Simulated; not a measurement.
A geometry optimisation was started from the structure below. CH5BO (intended: SMILES BOC), every atom displaced at random, sigma 0.30 A.

```xyz
8

B      0.6788    -0.0503     0.3116
O     -0.1376    -0.6736     1.0458
C     -0.9443     0.3947    -0.5150
H      2.0094    -1.2494     0.0708
H      2.4110     0.3901     0.4627
H     -1.1269     1.6707    -0.1782
H     -1.1225    -0.5061    -1.4243
H     -1.7679     0.0239     0.2267
```
Charge 0, spin multiplicity 1.

The numbers are results of PBE/def2-TZVP, restricted as run, not measurements.

After 84 energy evaluations the energy has fallen by 214.8 kcal/mol and it ends as a complex of CH3BO + H2 (closest contact O2···H5 2.6 Å), SMILES CB=O.[H][H]. Against the start: Newly counted as bonds: C3–H6 (1.33 → 1.10 Å), C3–H7 (1.29 → 1.10 Å), H4–H5 (1.73 → 0.75 Å). The end point (C3v): very flat minimum (lowest mode 14 cm⁻¹; its symmetry is not resolved).

Final geometry:
```xyz
8

B     -0.2884     0.0726    -0.0365
O      0.8762    -0.2269     0.1496
C     -1.7555     0.4500    -0.2710
H      4.1357    -1.0582     0.6268
H      3.4127    -0.8740     0.5221
H     -1.9175     1.5190    -0.0732
H     -2.0477     0.2442    -1.3104
H     -2.4153    -0.1266     0.3926
```

The intended structure (SMILES BOC) lies 12.9 kcal/mol higher at this level. Distances between the pieces and their soft modes are only loosely converged. Bonds are judged by distance (1.2 times the sum of covalent radii, 1.32 for bridging hydrogen, 1.5 where pieces are held stiffly; atoms across a flat four-ring of two O, N, S or halogen bridges, and doubly bridged s-block atoms, are not joined).
